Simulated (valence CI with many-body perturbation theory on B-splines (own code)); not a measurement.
# Forbidden lines of Ds⁶¹⁺

Calculated by valence CI with perturbative core correlation (CI+MBPT): three valence electrons over a frozen Dirac-Fock core [Kr] 4d10, radial functions for each j: 8 s, 8 p, 9 d, 9 f, 6 g, 3 h, 2 i, with the one-electron correlation potential Σ1, the two-electron term Σ2, the three-electron term Σ3, Breit, model QED; selected CI, second order for the rest, scaled by the run's own slope (own B-spline code, finite nucleus).

The last digits are not significant, and no measured levels were compared; by estimate large intervals hold to a few tenths of a per cent, small ones and those within an open d or f shell to about a per cent. Core correlation moves these levels by up to 11000 cm⁻¹, and in measured spectra 5 to 20 % of such shifts remained as error; rates that hang on mixing are uncertain with them. Only levels of the ground parity were solved; by the run's estimate the other parity begins above the list, which can be wrong where configurations are misplaced. The start configuration was taken from a lighter ion of the sequence.

Lines 1 to 50 of 120 in falling wavelength, among levels below 1252200 cm⁻¹, chosen from the decays that carry over 1 % of a level's rate. Wavelengths and rates use the calculated energies. Electric multipoles are in the length gauge, E1 and E2 with the static RPA response of the core. Weak lines are less certain than strong ones. Lines between different terms over intervals too small for the method are left out, as are lines whose strength nearly cancels. The highest levels of a list are the least certain. Branching is blank where the lifetime is uncertain.

Levels are named by their leading jj configuration (3d3/2^4 stands for four electrons in 3d with j = 3/2), which in mixed levels can hold well under half, so a name can repeat and another be missing. Letters in brackets count levels of one name in rising energy.

| λ vac (nm) | Upper | Lower | Type | A (s⁻¹) | Branch % |
| --- | --- | --- | --- | --- | --- |
| 297.8 | (4f5/2^2 4f7/2) J=9/2 [b] | (4f5/2^2 4f7/2) J=11/2 [b] | M1 | 2.31e+02 | 1.9 |
| 280.9 | (4f5/2^2 4f7/2) J=15/2 | (4f5/2^2 4f7/2) J=13/2 | M1 | 2.95e+02 | 100.0 |
| 189.8 | (4f5/2^3) J=5/2 | (4f5/2^3) J=3/2 | M1 | 3.75e+01 | 90.9 |
| 174.5 | (4f5/2^2 4f7/2) J=9/2 [b] | (4f5/2^2 4f7/2) J=7/2 [b] | M1 | 1.76e+03 | 14.2 |
| 148.7 | (4f5/2^2 4f7/2) J=11/2 [b] | (4f5/2^2 4f7/2) J=13/2 | M1 | 4.71e+02 | 2.1 |
| 142.4 | (4f5/2^2 4f7/2) J=13/2 | (4f5/2^2 4f7/2) J=11/2 [a] | M1 | 3.86e+03 | 98.7 |
| 102.2 | (4f5/2^2 4f7/2) J=11/2 [b] | (4f5/2^2 4f7/2) J=9/2 [a] | M1 | 1.12e+03 | 5.1 |
| 80.20 | (4f5/2^2 4f7/2) J=7/2 [c] | (4f5/2^2 4f7/2) J=9/2 [b] | M1 | 3.15e+03 | 3.6 |
| 76.08 | (4f5/2^2 4f7/2) J=9/2 [b] | (4f5/2^2 4f7/2) J=9/2 [a] | M1 | 2.05e+03 | 16.6 |
| 75.47 | (4f5/2^3) J=5/2 | (4f5/2^3) J=9/2 | E2 | 3.72e+00 | 9.0 |
| 72.74 | (4f5/2^2 4f7/2) J=11/2 [b] | (4f5/2^2 4f7/2) J=11/2 [a] | M1 | 1.25e+03 | 5.6 |
| 61.88 | (4f5/2^2 4f7/2) J=7/2 [c] | (4f5/2^2 4f7/2) J=5/2 [b] | M1 | 1.79e+04 | 20.2 |
| 58.80 | (4f5/2 4f7/2^2) J=7/2 [c] | (4f5/2 4f7/2^2) J=7/2 [a] | M1 | 6.08e+03 | 1.4 |
| 58.46 | (4f5/2^2 4f7/2) J=9/2 [b] | (4f5/2^2 4f7/2) J=11/2 [a] | M1 | 4.65e+02 | 3.8 |
| 57.95 | (4f5/2 4f7/2^2) J=5/2 [c] | (4f5/2 4f7/2^2) J=5/2 [b] | M1 | 1.03e+04 | 1.5 |
| 54.94 | (4f5/2^2 4f7/2) J=7/2 [c] | (4f5/2^2 4f7/2) J=7/2 [b] | M1 | 2.33e+03 | 2.6 |
| 53.78 | (4f5/2 4f7/2^2) J=5/2 [c] | (4f5/2 4f7/2^2) J=3/2 [b] | M1 | 2.90e+04 | 4.3 |
| 47.83 | (4f5/2 4f7/2^2) J=7/2 [b] | (4f5/2^2 4f7/2) J=7/2 [c] | M1 | 9.47e+04 | 13.2 |
| 45.33 | (4f5/2^2 4f7/2) J=7/2 [c] | (4f5/2^2 4f7/2) J=7/2 [a] | M1 | 1.15e+03 | 1.3 |
| 44.65 | (4f5/2^2 4f7/2) J=7/2 [c] | (4f5/2^2 4f7/2) J=5/2 [a] | M1 | 1.07e+04 | 12.0 |
| 43.37 | (4f7/2^3) J=15/2 | (4f5/2 4f7/2^2) J=17/2 | M1 | 1.57e+04 | 1.2 |
| 41.66 | (4f5/2 4f7/2^2) J=9/2 [c] | (4f5/2^2 4f7/2) J=7/2 [c] | M1 | 2.42e+04 |  |
| 40.39 | (4f5/2^2 4f7/2) J=5/2 [a] | (4f5/2^3) J=5/2 | M1 | 4.34e+04 | 9.4 |
| 39.89 | (4f5/2^2 4f7/2) J=3/2 [a] | (4f5/2^3) J=5/2 | M1 | 2.79e+04 | 6.4 |
| 39.85 | (4f5/2^2 4f7/2) J=7/2 [a] | (4f5/2^3) J=5/2 | M1 | 1.48e+04 | 11.2 |
| 39.18 | (4f5/2 4f7/2^2) J=11/2 [a] | (4f5/2^2 4f7/2) J=11/2 [b] | M1 | 3.40e+04 | 5.6 |
| 38.32 | (4f5/2 4f7/2^2) J=9/2 [b] | (4f5/2^2 4f7/2) J=9/2 [b] | M1 | 1.51e+05 | 16.1 |
| 37.34 | (4f5/2 4f7/2^2) J=13/2 [a] | (4f5/2^2 4f7/2) J=13/2 | M1 | 1.15e+05 | 9.0 |
| 37.04 | (4f5/2 4f7/2^2) J=7/2 [c] | (4f5/2^2 4f7/2) J=7/2 [c] | M1 | 1.14e+05 | 26.2 |
| 36.80 | (4f5/2 4f7/2^2) J=3/2 [a] | (4f5/2^2 4f7/2) J=3/2 [b] | M1 | 1.93e+04 | 2.0 |
| 36.62 | (4f5/2 4f7/2^2) J=3/2 [a] | (4f5/2^2 4f7/2) J=5/2 [b] | M1 | 5.68e+04 | 5.8 |
| 35.47 | (4f5/2 4f7/2^2) J=7/2 [a] | (4f5/2^2 4f7/2) J=7/2 [b] | M1 | 7.46e+04 | 7.7 |
| 35.46 | (4f5/2 4f7/2^2) J=11/2 [b] | (4f5/2^2 4f7/2) J=9/2 [b] | M1 | 1.14e+05 | 22.0 |
| 35.01 | (4f5/2 4f7/2^2) J=15/2 | (4f5/2^2 4f7/2) J=15/2 | M1 | 2.75e+05 | 47.0 |
| 34.54 | (4f5/2^2 4f7/2) J=7/2 [b] | (4f5/2^3) J=5/2 | M1 | 5.53e+05 | 97.9 |
| 33.77 | (4f5/2 4f7/2^2) J=5/2 [a] | (4f5/2^2 4f7/2) J=3/2 [b] | M1 | 6.08e+04 | 9.9 |
| 33.31 | (4f5/2^2 4f7/2) J=5/2 [a] | (4f5/2^3) J=3/2 | M1 | 4.17e+05 | 90.6 |
| 33.07 | (4f7/2^3) J=9/2 | (4f5/2 4f7/2^2) J=9/2 [b] | M1 | 6.53e+04 | 5.0 |
| 32.96 | (4f5/2^2 4f7/2) J=3/2 [a] | (4f5/2^3) J=3/2 | M1 | 4.06e+05 | 93.6 |
| 32.80 | (4f7/2^3) J=15/2 | (4f5/2 4f7/2^2) J=15/2 | M1 | 3.42e+05 | 26.9 |
| 32.71 | (4f5/2 4f7/2^2) J=9/2 [a] | (4f5/2^2 4f7/2) J=7/2 [a] | M1 | 2.35e+05 | 22.3 |
| 32.44 | (4f5/2^2 4f7/2) J=11/2 [a] | (4f5/2^3) J=9/2 | M1 | 8.20e+05 | 100.0 |
| 32.39 | (4f7/2^3) J=11/2 | (4f5/2 4f7/2^2) J=11/2 [b] | M1 | 2.64e+05 | 20.0 |
| 32.26 | (4f5/2^2 4f7/2) J=5/2 [b] | (4f5/2^3) J=5/2 | M1 | 3.20e+05 | 60.9 |
| 32.13 | (4f5/2^2 4f7/2) J=3/2 [b] | (4f5/2^3) J=5/2 | M1 | 1.81e+05 | 95.8 |
| 31.69 | (4f5/2 4f7/2^2) J=11/2 [b] | (4f5/2^2 4f7/2) J=11/2 [b] | M1 | 3.32e+05 | 63.9 |
| 31.62 | (4f5/2 4f7/2^2) J=1/2 | (4f5/2^2 4f7/2) J=3/2 [b] | M1 | 5.06e+05 | 82.7 |
| 31.54 | (4f5/2 4f7/2^2) J=1/2 | (4f5/2^2 4f7/2) J=1/2 | M1 | 6.36e+04 | 10.4 |
| 31.47 | (4f5/2 4f7/2^2) J=5/2 [a] | (4f5/2^2 4f7/2) J=7/2 [b] | M1 | 9.24e+04 | 15.1 |
| 31.42 | (4f5/2 4f7/2^2) J=9/2 [b] | (4f5/2^2 4f7/2) J=7/2 [b] | M1 | 6.59e+05 | 70.4 |

Run time: the run behind this took 80 s on one thread of Intel Xeon at 2.3 GHz. The host was shared, so the time is rough.
